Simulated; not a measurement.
`C[S][Zn][Cl]` + H₂S → `C[S][Zn][SH]` + HCl at 298.15 K and 1 bar (ligand exchange at a Zn–Cl bond).

Isolated molecules relaxed with PBE0-D4/def2-TZVP; ΔE leaves out vibrations. CBS: MP2 limit from def2 TZ/QZ plus the TZ coupled-cluster correction, frozen cores. This one scheme is used for every species. Scalar relativity is left out up to krypton. Each species was taken in one conformer, which may not be the lowest.

| species | CCSD(T)/CBS energy (Eh) | H − E (kJ/mol) | S (J/(mol·K)) |
| --- | --- | --- | --- |
| `C[S][Zn][Cl]` | -2675.87800 | 125.1 | 349.6 |
| H₂S | -398.97279 | 49.9 | 205.7 |
| `C[S][Zn][SH]` | -2614.45500 | 147.8 | 366.5 |
| HCl | -460.38127 | 26.6 | 186.8 |

H − E and S are ideal-gas, rigid-rotor, harmonic terms from PBE0-D4/def2-TZVP, for one conformer and one mirror image of each species. 1 Eh = 2625.50 kJ/mol, R = 8.31446 J/(mol·K).

Question: By hand: ΔE, ΔH, ΔS and ΔG.

Answer: ΔE = (-2614.45500) + (-460.38127) − (-2675.87800) − (-398.97279) = 0.01452 Eh = 38.1 kJ/mol. Δ(H − E) = 147.8 + 26.6 − 125.1 − 49.9 = -0.6, so ΔH = 37.5 kJ/mol. ΔS = 366.5 + 186.8 − 349.6 − 205.7 = -2.0 J/(mol·K). ΔG = 37.5 − 298.15 × (-2.0)/1000 = 38.1 kJ/mol.

Question: By hand: the equilibrium constant, and the temperature at which ΔG would vanish if ΔH and ΔS stayed fixed.

Answer: log₁₀ K = −ΔG/(RT ln 10) = -6.7. ΔH and −TΔS have one sign here, so there is no such temperature. One of them is within its doubt of zero, so this could turn.

The number of gas molecules stays the same, so ΔS is small and ΔH decides. A doubt of 5 kJ/mol in ΔE shifts log₁₀ K by 0.9 here. Other conformers and mirror images would add mixing entropy, several J/(mol·K) or more a flexible species. These are equilibria of isolated gas molecules and say nothing of rates. Largest T1 diagnostic: 0.014 (customary marks: 0.02 for closed shells, 0.045 for open ones).

Wall-clock times of runs on species here (2 to 8 atoms): PBE0-D4/def2-TZVP relaxation (4 runs), 0.6 to 59 s each; PBE0-D4/def2-TZVP vibrational analysis (4 runs), 1.5 to 87 s each. They ran on 2 to 4 threads of Intel Xeon 6975P-C (where recorded). Some hosts were shared with other jobs. The program was a development build.
